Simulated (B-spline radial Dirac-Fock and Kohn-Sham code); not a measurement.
# How core holes in Rf⁵⁺ decay

System: rutherfordium as Rf⁵⁺ in the configuration [Rn] 5f13 (tabulated as the ground configuration, which this calculation does not bear out).

Model: a relativistic independent-particle model: LDA orbitals of the hole state, radiative multipoles to third order, Auger rates from the Coulomb interaction with a continuum orbital, Dirac-Fock energies. Program: an atomic code on a B-spline grid.

Partial widths are in eV. Coster-Kronig decay leaves a hole in the same principal shell; its rates are the weakest part of the model, often 1.5 to 2.5 times too large and more for N holes. Holes without an open Auger channel, or with an unreliable SCF state, are not listed.

| hole | radiative | Auger | Coster-Kronig | total | fluorescence yield | lifetime (fs) |
| --- | --- | --- | --- | --- | --- | --- |
| K | 148 | 2.67 | 0 | 150 | 0.982 | 0.00438 |
| L1 | 4.70 | 2.43 | 11.5 | 18.6 | 0.253 | 0.0354 |
| L2 | 7.81 | 3.17 | 2.56 | 13.5 | 0.577 | 0.0486 |
| L3 | 6.33 | 5.30 | 0 | 11.6 | 0.544 | 0.0566 |
| M1 | 0.257 | 1.96 | 18.2 | 20.4 | 0.0126 | 0.0322 |
| M2 | 0.259 | 2.04 | 14.8 | 17.1 | 0.0151 | 0.0384 |
| M3 | 0.292 | 3.21 | 9.61 | 13.1 | 0.0223 | 0.0502 |
| M4 | 0.414 | 4.45 | 0.551 | 5.41 | ? | ? |
| M5 | 0.375 | 4.82 | 0 | 5.20 | 0.0721 | 0.127 |
| N1 | 0.0194 | 0.703 | 12.9 | 13.6 | 0.00143 | 0.0484 |
| N2 | 0.0223 | 0.752 | 11.6 | 12.4 | 0.00180 | 0.0531 |
| N3 | 0.0143 | 0.893 | 7.95 | 8.86 | 0.00162 | 0.0743 |
| N4 | 0.0105 | 1.04 | 4.60 | 5.65 | 0.00186 | 0.116 |
| N5 | 0.00828 | 1.18 | 5.19 | 6.39 | 0.00130 | 0.103 |

Q: What are the fluorescence yield and the lifetime of the M4 hole?

A: The yield is the radiative width over the total, 0.0764, and the lifetime is ħ/Γ = 0.122 fs.
